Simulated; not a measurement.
Reactions of `CO[SiH](F)S`.

Program: an electronic-structure code. Geometries: PBE0-D4/def2-TZVP. ΔE: electronic, gas phase. CCSD(T)/CBS adds triple-zeta CCSD(T) − MP2 to the extrapolated MP2 energy (def2 sets, frozen cores). This one scheme is used for every species. DFT in def2-TZVPP. def2 core potentials past Kr. For Ga, Sn outer-core shells are correlated without core-valence functions, which leaves a few kJ/mol of doubt a bond. Scalar relativity is left out up to krypton. One conformer a species, not always the lowest.

| reaction | MP2/CBS(def2) (eV) | HF/CBS(def2) (eV) | B2PLYP (eV) | CCSD(T)/CBS(def2) (eV) |
| --- | --- | --- | --- | --- |
| `CO[SiH](F)S` + `[F][AlH][SH]` → `C[S][AlH][F]` + `O[SiH](F)S` | -0.48 | -0.25 | -0.37 | -0.41 |
| `CO[SiH](F)S` + `C[O][Ga]([SH])[SH]` → `F[SiH](S)S` + `C[O][Ga]([SH])[O]C` | 0.91 | 1.06 | 0.92 | 0.92 |
| `CO[SiH](F)S` + `N[SiH](N)[SiH3]` → `CO[SiH](N)F` + `N[SiH]([SiH3])S` | -0.22 | -0.24 | -0.20 | -0.21 |
| `CO[SiH](F)S` + `C[O][Sn]([OH])([Cl])[Cl]` → `CO[Si](F)(S)Cl` + `C[O][SnH]([OH])[Cl]` | -0.24 | -0.14 | -0.21 | -0.22 |

Largest T1 diagnostic: 0.014, for `C[O][Ga]([SH])[O]C`.

Wall times of runs on species here: PBE0-D4/def2-TZVP vibrational analysis (8 runs), 23 s to 2.4 min each. They ran on 2 to 4 threads of various Arm Neoverse and Intel Xeon processors (where recorded). Some shared hosts; development build.
